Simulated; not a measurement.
`C[S][Sn][F]` + H–F → `[F][Sn][F]` + CH₃SH at 700 K and 1 bar (ligand exchange at the Sn–S bond).

Program: an electronic-structure code. Geometries: PBE0-D4/def2-TZVP. ΔE: electronic, gas phase. CCSD(T)/CBS adds triple-zeta CCSD(T) − MP2 to the extrapolated MP2 energy (def2 sets, frozen cores). This one scheme is used for every species. def2 core potentials past Kr. For Sn outer-core shells are correlated without core-valence functions, which leaves a few kJ/mol of doubt a bond. Each species was taken in one conformer, which may not be the lowest.

```csv
species,CCSD(T)/CBS energy (Eh),H − E (kJ/mol),S (J/(mol·K))
`C[S][Sn][F]`,-751.53065,166.4,428.8
H–F,-100.39570,45.2,198.5
`[F][Sn][F]`,-413.70076,42.3,327.6
CH₃SH,-438.22835,160.2,309.0
```

H − E and S are ideal-gas, rigid-rotor, harmonic terms from PBE0-D4/def2-TZVP, for one conformer and one mirror image of each species. 1 Eh = 2625.50 kJ/mol, R = 8.31446 J/(mol·K).

Task: By hand: ΔE, ΔH, ΔS and ΔG.

Result: ΔE = (-413.70076) + (-438.22835) − (-751.53065) − (-100.39570) = -0.00276 Eh = -7.2 kJ/mol. Δ(H − E) = 42.3 + 160.2 − 166.4 − 45.2 = -9.1, so ΔH = -16.3 kJ/mol. ΔS = 327.6 + 309.0 − 428.8 − 198.5 = 9.3 J/(mol·K). ΔG = -16.3 − 700 × (9.3)/1000 = -22.8 kJ/mol.

Task: By hand: the equilibrium constant, and the temperature at which ΔG would vanish if ΔH and ΔS stayed fixed.

Result: log₁₀ K = −ΔG/(RT ln 10) = 1.7. ΔH and −TΔS have one sign here, so there is no such temperature.

TΔS isn't small against ΔH here. A doubt of 5 kJ/mol in ΔE shifts log₁₀ K by 0.4 here. Other conformers and mirror images would add mixing entropy, several J/(mol·K) or more a flexible species. These are equilibria of isolated gas molecules and say nothing of rates. Largest T1 diagnostic: 0.017 (customary marks: 0.02 for closed shells, 0.045 for open ones).

ΔS is within the doubt of such terms, so its sign, and with it that verdict, could turn.

Wall times of runs on species here (2 to 7 atoms): PBE0-D4/def2-TZVP relaxation (4 runs), 0.76 to 37 s each; PBE0-D4/def2-TZVP vibrational analysis (4 runs), 1.2 s to 2.3 min each. They ran on 2 to 4 threads of Arm Neoverse V1 or Intel Xeon 6975P-C (where recorded). Some hosts were shared, and the program was a development build.
